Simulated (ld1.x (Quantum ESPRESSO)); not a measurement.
Logarithmic derivatives: Pr, PAW

| Property | Result |
| --- | --- |
| Element | praseodymium |
| Generator | ld1.x (Quantum ESPRESSO) 7.5 |
| Type | PAW |
| Functional | LDA (PZ) |
| Relativity | scalar-relativistic |
| Frozen core | [Kr] 4d10 4f2 |
| Valence charge | 11 |
| Reference configuration | 5s2 5p6 5d1.5 6s1.5 6p0 |
| Partial waves | 5s (bound): rcut 2.65, rcutus 3.10 bohr; 6s (bound): rcut 2.65, rcutus 3.10 bohr; 5p (bound): rcut 2.50, rcutus 3.40 bohr; 6p (bound, empty): rcut 2.50, rcutus 3.40 bohr; 5d (bound): rcut 1.95, rcutus 2.70 bohr; 5d channel at 0.3 Ry: rcut 1.95, rcutus 2.70 bohr |
| Local potential | all-electron potential smoothed inside 2.95 bohr (lloc = -1) |
| Core correction | a·sin(br)/r model core inside 1.85 bohr |
| Augmentation charge | GAUSS, radius 1.80 bohr |

The phase is arctan(r·u′/u) with u = r·R(r), unwrapped; energies in Ry, scanned from -5 to 5 Ry. A pole is an energy at which the radial function vanishes at the test radius. The pseudo phase is shifted by a multiple of π to meet the all-electron one at the reference energy, and phase errors are pseudo minus all-electron; the curves can meet again beyond the range given. Levels narrower than the energy grid can be missing from the lists of poles.

| channel | radius (bohr) | reference energy (Ry) | poles, all-electron | poles, pseudo | unbroken range about the reference energy with phases within 0.05 rad | phase error 1 Ry above the reference energy (rad) |
| --- | --- | --- | --- | --- | --- | --- |
| s | 3.68 | -0.27 | -3.04, 1.05 | -3.04, 1.07 | below 2.5 | +0.002 |
| p | 3.68 | -0.09 | -1.67, 1.90 | -1.66, -0.44, 0.45 | -0.2 to 0.0 | -0.478 |
| d | 3.68 | -0.19 | 0.16, 3.48 | 0.16, 3.50 | the whole range | -0.000 |

The ghost test of this file was not conclusive. Its overlap operator is not positive definite in a basis up to 400 Ry (lowest eigenvalue s -0.06, p -7.38), so the file is unfit for use: the generalised eigenproblem breaks down once the basis is large enough, and its test numbers describe a broken file.

Phases in the d channel:

```tsv
E (Ry)	all-electron	pseudo
-5.00	1.448	1.448
-4.48	1.440	1.440
-3.96	1.432	1.432
-3.44	1.421	1.421
-2.92	1.407	1.407
-2.40	1.389	1.389
-1.88	1.361	1.361
-1.36	1.315	1.315
-0.84	1.206	1.206
-0.32	0.172	0.172
0.20	-1.598	-1.598
0.72	-1.811	-1.811
1.24	-2.186	-2.186
1.76	-3.901	-3.897
2.28	-4.482	-4.481
2.80	-4.624	-4.623
3.32	-4.695	-4.693
3.84	-4.747	-4.744
4.36	-4.800	-4.795
4.88	-4.875	-4.863
```

Cost: the run behind this needed 1.8 s of wall time on one thread (processor not recorded).
